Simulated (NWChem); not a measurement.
System: C₂H₃FO₂Si; SMILES O=C1[C@@H]([SiH2]O1)F

The following NWChem deck was run.

```
start job
memory heap 200 mb stack 900 mb global 1100 mb
geometry units angstroms noautosym nocenter noautoz
  O     -1.093346     1.819540    -0.162750
  C     -0.647514     0.742405     0.054023
  O     -1.325959    -0.443176    -0.019276
  Si     0.092662    -1.432335    -0.035352
  C      0.773789     0.284409     0.434116
  F      1.785842     0.925695    -0.193482
  H      0.412288    -1.948729    -1.389036
  H      0.037490    -2.505154     0.988893
  H      0.882572     0.385268     1.531033
end
basis spherical
  * library def2-svp
end
dft
  xc pbe0
  iterations 150
end
cosmo
  do_cosmo_smd true
  solvent toluene
end
task dft energy
```

Excerpt of the output:

```
             Northwest Computational Chemistry Package (NWChem) 7.3.0
             --------------------------------------------------------

                             Geometry "geometry" -> ""
                             -------------------------

 Output coordinates in angstroms (scale by  1.889725989 to convert to a.u.)

  No.       Tag          Charge          X              Y              Z
 ---- ---------------- ---------- -------------- -------------- --------------
    1 O                    8.0000    -1.09334600     1.81954000    -0.16275000
    2 C                    6.0000    -0.64751400     0.74240500     0.05402300
    3 O                    8.0000    -1.32595900    -0.44317600    -0.01927600
    4 Si                  14.0000     0.09266200    -1.43233500    -0.03535200
    5 C                    6.0000     0.77378900     0.28440900     0.43411600
    6 F                    9.0000     1.78584200     0.92569500    -0.19348200
    7 H                    1.0000     0.41228800    -1.94872900    -1.38903600
    8 H                    1.0000     0.03749000    -2.50515400     0.98889300
    9 H                    1.0000     0.88257200     0.38526800     1.53103300

 Effective nuclear repulsion energy (a.u.)     297.0060695425

                                 NWChem DFT Module
                                 -----------------

 Summary of "ao basis" -> "ao basis" (spherical)
 ------------------------------------------------------------------------------
       Tag                 Description            Shells   Functions and Types
 ---------------- ------------------------------  ------  ---------------------
 O                          def2-svp                 6       14   3s2p1d
 C                          def2-svp                 6       14   3s2p1d
 Si                         def2-svp                 8       18   4s3p1d
 F                          def2-svp                 6       14   3s2p1d
 H                          def2-svp                 3        5   2s1p

 in cosmo_initialize ...
 calling solv_data for solv:toluene

 solvent parameters
 solvname_short: toluene
 solvname_long:  toluene
 dielec:        2.3741
 dielecinf:     2.2383
 nonaqueous SMD model solvent descriptors
 dielec:        2.3741
 sola:          0.0000
 solb:          0.1400
 solc:          0.8570
 solg:         40.2000
 solh:          0.0000
 soln:          1.4961

          ---------------
          -cosmo- solvent
          ---------------
 Cosmo: York-Karplus, doi: 10.1021/jp992097l
 dielectric constant -eps-     =   2.37
 screen = (eps-1)/(eps    )    =   0.57879
 surface charge correction     = lagrangian

   van der Waals surface
 --------------------------

 ---------- ATOMIC COORDINATES (A.U.) ------------ VDWR(ANG.) --
     1   -2.06612435    3.43843203   -0.30755290     2.294
     2   -1.22362403    1.40294202    0.10208867     1.850
     3   -2.50569918   -0.83748120   -0.03642636     2.294
     4    0.17510579   -2.70672067   -0.06680559     2.470
     5    1.46224918    0.53745508    0.82036029     1.850
     6    3.37475204    1.74930990   -0.36562796     1.730
     7    0.77911135   -3.68256384   -2.62489743     1.200
     8    0.07084583   -4.73405462    1.86873680     1.200
     9    1.66781925    0.72805095    2.89323285     1.200
 number of segments per atom =        128
 number of   points per atom =        128
 atom (   nspa,  nppa )
 ----------------------
    1 (     86,     0 )       0
    2 (      6,     0 )       0
    3 (     57,     0 )       0
    4 (     75,     0 )       0
    5 (     19,     0 )       0
    6 (     75,     0 )       0
    7 (     32,     0 )       0
    8 (     32,     0 )       0
    9 (     53,     0 )       0
 number of -cosmo- surface points =      435
 molecular surface =    147.600 angstrom**2
 molecular volume  =    137.129 angstrom**3
 -lineq- algorithm             =   0
 -bem- low  level              =   3
 -bem- from -octahedral-
 gaussian surface charge width =   4.50000
 degree of switching           =   1.00000
 switching function tolerance  =   0.00010
 atomic radii =
 --------------
    1  8.000  2.294
    2  6.000  1.850
    3  8.000  2.294
    4 14.000  2.470
    5  6.000  1.850
    6  9.000  1.730
    7  1.000  1.200
    8  1.000  1.200
    9  1.000  1.200
 ...... end of -cosmo- initialization ......

 nat:                     9
 ixmem:                  4523
 calling mnsol_interface()
 G(SMD-CDS) energy (kcal/mol)  =    -1.157
 SMD-CDS SASA (angstrom**2)    =   143.053

            General Information
            -------------------
          SCF calculation type: DFT
          Wavefunction type:  closed shell.
          No. of atoms     :     9
          No. of electrons :    54
           Alpha electrons :    27
            Beta electrons :    27
          Charge           :     0
          Spin multiplicity:     1
          Use of symmetry is: off; symmetry adaption is: off
          Maximum number of iterations: 150
          AO basis - number of functions:   103
                     number of shells:    47
          Convergence on energy requested:  1.00D-06
          Convergence on density requested:  1.00D-05
          Convergence on gradient requested:  5.00D-04

              XC Information
              --------------
                         PBE0 Method XC Functional
                     Hartree-Fock (Exact) Exchange  0.250
          PerdewBurkeErnzerhof Exchange Functional  0.750
            Perdew 1991 LDA Correlation Functional  1.000 local
           PerdewBurkeErnz. Correlation Functional  1.000 non-local

             Grid Information
             ----------------
          Grid used for XC integration:  medium
          Radial quadrature: Mura-Knowles
          Angular quadrature: Lebedev.
          Tag              B.-S. Rad. Rad. Pts. Rad. Cut. Ang. Pts.
          ---              ---------- --------- --------- ---------
          O                   0.60       49          12.0       434
          C                   0.70       49          10.0       434
          Si                  1.10       88           8.0       590
          F                   0.50       49          11.0       434
          H                   0.35       45          10.0       434
          Grid pruning is: on
          Number of quadrature shells:   468
          Spatial weights used:  Erf1

      Superposition of Atomic Density Guess
      -------------------------------------

 Sum of atomic energies:        -614.16082153

      Non-variational initial energy
      ------------------------------

 Total energy =    -616.709355
 1-e energy   =   -1439.309719
 2-e energy   =     525.594294
 HOMO         =      -0.314769
 LUMO         =       0.013043

   convergence    iter        energy       DeltaE   RMS-Dens  Diis-err
 ---------------- ----- ----------------- --------- --------- ---------
     COSMO gas phase
 d= 0,ls=0.0,diis     1   -616.8099156816 -9.14D+02  2.18D-02  1.58D+00
 d= 0,ls=0.0,diis     2   -616.4165393408  3.93D-01  1.45D-02  6.00D+00
 d= 0,ls=0.0,diis     3   -616.9860472499 -5.70D-01  3.04D-03  1.12D-01
 d= 0,ls=0.0,diis     4   -616.9908290378 -4.78D-03  1.43D-03  6.53D-02
 d= 0,ls=0.0,diis     5   -616.9969046824 -6.08D-03  3.04D-04  1.33D-03
  Resetting Diis
 d= 0,ls=0.0,diis     6   -616.9970292384 -1.25D-04  8.27D-05  1.28D-04
 d= 0,ls=0.0,diis     7   -616.9970412423 -1.20D-05  4.46D-05  9.45D-06
 d= 0,ls=0.0,diis     8   -616.9970402657  9.77D-07  2.57D-05  2.12D-05
 d= 0,ls=0.0,diis     9   -616.9970420865 -1.82D-06  4.68D-06  5.97D-07
 d= 0,ls=0.0,diis    10   -616.9970421384 -5.19D-08  1.57D-06  2.72D-08

   convergence    iter        energy       DeltaE   RMS-Dens  Diis-err
 ---------------- ----- ----------------- --------- --------- ---------
     COSMO solvation phase
 d= 0,ls=0.0,diis     1   -617.0041293013 -7.09D-03  1.08D-03  1.59D-03
 d= 0,ls=0.0,diis     2   -617.0043967936 -2.67D-04  3.38D-04  1.93D-03
 d= 0,ls=0.0,diis     3   -617.0045709953 -1.74D-04  1.10D-04  2.58D-04
 d= 0,ls=0.0,diis     4   -617.0045907140 -1.97D-05  4.59D-05  4.65D-05
 d= 0,ls=0.0,diis     5   -617.0045951003 -4.39D-06  1.29D-05  3.88D-06
 d= 0,ls=0.0,diis     6   -617.0045954167 -3.16D-07  4.55D-06  4.21D-07

         Total DFT energy =     -617.004595416670
      One electron energy =    -1441.492617929812
           Coulomb energy =      587.790090927521
    Exchange-Corr. energy =      -60.087329152778
 Nuclear repulsion energy =      297.006069542523

             COSMO energy =       -0.220808804124

 Numeric. integr. density =       53.999998505253

                                COSMO-SMD solvation results
                                ---------------------------

             internal energy in gas <Psi(g)|H|Psi(g)> =      -616.997042138395
         internal energy in solvent <Psi(s)|H|Psi(s)> =      -616.996527056244
                               delta internal energy  =         0.000515082151 (    0.32 kcal/mol)
   total free energy in solvent <Psi(s)|H+V/2|Psi(s)> =      -617.002751500560
 polarization energy contribution <Psi(s)|V/2|Psi(s)> =        -0.006224444316 (   -3.91 kcal/mol)
    total free energy in solvent including G(SMD-CDS) =      -617.004595416670
                       G(SMD-CDS) energy contribution =        -0.001843916111 (   -1.16 kcal/mol)
     1 M fixed-concentration free energy of solvation =        -0.007553278276 (   -4.74 kcal/mol)

                       DFT Final Molecular Orbital Analysis
                       ------------------------------------

 Vector   25  Occ=2.000000D+00  E=-3.452919D-01
              MO Center= -5.7D-01, -3.0D-01,  4.8D-02, r^2= 3.7D+00
   Bfn.  Coefficient  Atom+Function         Bfn.  Coefficient  Atom+Function
  ----- ------------  ---------------      ----- ------------  ---------------
    34      0.405557  3 O  pz                37      0.309282  3 O  pz
     6     -0.269860  1 O  pz                94     -0.206030  8 H  s
     9     -0.191694  1 O  pz                95     -0.171087  8 H  s
    89      0.142624  7 H  s                 79     -0.134551  6 F  py
    90      0.133542  7 H  s                 32     -0.121754  3 O  px

 Vector   26  Occ=2.000000D+00  E=-3.292890D-01
              MO Center=  1.7D-01,  1.2D-01,  2.7D-02, r^2= 3.4D+00
   Bfn.  Coefficient  Atom+Function         Bfn.  Coefficient  Atom+Function
  ----- ------------  ---------------      ----- ------------  ---------------
    32      0.254883  3 O  px                66      0.221788  5 C  pz
    63     -0.218633  5 C  s                 80      0.218493  6 F  pz
    65      0.207742  5 C  py                79      0.206624  6 F  py
    99      0.206235  9 H  s                 35      0.183997  3 O  px
     6     -0.170639  1 O  pz                 4      0.169008  1 O  px

 Vector   27  Occ=2.000000D+00  E=-2.958402D-01
              MO Center= -3.9D-01,  9.1D-01,  2.3D-03, r^2= 2.9D+00
   Bfn.  Coefficient  Atom+Function         Bfn.  Coefficient  Atom+Function
  ----- ------------  ---------------      ----- ------------  ---------------
     4      0.443405  1 O  px                 7      0.311046  1 O  px
    65     -0.232652  5 C  py                64      0.191302  5 C  px
    33      0.166463  3 O  py                79     -0.161798  6 F  py
    31      0.157072  3 O  s                  6      0.146367  1 O  pz
    36      0.146491  3 O  py                 5      0.142472  1 O  py

 Vector   28  Occ=0.000000D+00  E=-1.420988D-02
              MO Center=  2.4D-01, -1.3D+00, -1.1D-02, r^2= 3.7D+00
   Bfn.  Coefficient  Atom+Function         Bfn.  Coefficient  Atom+Function
  ----- ------------  ---------------      ----- ------------  ---------------
    53      0.937926  4 Si px                63     -0.631091  5 C  s
    68      0.356121  5 C  py                31      0.314102  3 O  s
    46      0.303525  4 Si s                 50      0.257663  4 Si px
    17      0.228725  2 C  s                 65      0.211962  5 C  py
    67      0.198429  5 C  px                21      0.167822  2 C  px

 Vector   29  Occ=0.000000D+00  E=-1.132705D-02
              MO Center= -3.3D-01,  3.8D-01,  1.1D-01, r^2= 3.3D+00
   Bfn.  Coefficient  Atom+Function         Bfn.  Coefficient  Atom+Function
  ----- ------------  ---------------      ----- ------------  ---------------
    20      0.456840  2 C  pz               100     -0.428283  9 H  s
    23      0.390942  2 C  pz                 9     -0.342679  1 O  pz
    53      0.327516  4 Si px                 6     -0.322849  1 O  pz
    95     -0.294788  8 H  s                 69      0.271123  5 C  pz
    37     -0.252324  3 O  pz                34     -0.245861  3 O  pz

 Vector   30  Occ=0.000000D+00  E= 4.444894D-02
              MO Center=  1.0D-01, -1.6D+00,  1.2D-01, r^2= 4.0D+00
   Bfn.  Coefficient  Atom+Function         Bfn.  Coefficient  Atom+Function
  ----- ------------  ---------------      ----- ------------  ---------------
    54      1.590593  4 Si py                63     -1.273786  5 C  s
    90      0.843385  7 H  s                 95      0.659106  8 H  s
    55      0.486504  4 Si pz               100      0.407057  9 H  s
    45     -0.301093  4 Si s                 68      0.275889  5 C  py
    31     -0.257660  3 O  s                 22      0.185589  2 C  py

     Multipole analysis of the density
     ---------------------------------

     L   x y z        total         alpha         beta         nuclear
     -   - - -        -----         -----         ----         -------
     0   0 0 0     -0.000000    -27.000000    -27.000000     54.000000

     1   1 0 0      0.755563      0.278187      0.278187      0.199188
     1   0 1 0     -1.592116     -2.101619     -2.101619      2.611121
     1   0 0 1      0.544593     -0.074705     -0.074705      0.694002

     2   2 0 0    -34.268726   -123.391984   -123.391984    212.515242
     2   1 1 0      0.350270      0.737659      0.737659     -1.125047
     2   1 0 1      0.516664     -1.694385     -1.694385      3.905435
     2   0 2 0    -31.440286   -155.894259   -155.894259    280.348231
     2   0 1 1      1.118132      3.064026      3.064026     -5.009920
     2   0 0 2    -28.005845    -26.446173    -26.446173     24.886500
```

Level: PBE0/def2-SVP, SMD on the gas-phase geometry. The geometry was optimised at PBE0/def2-SVP. Solvent: toluene.
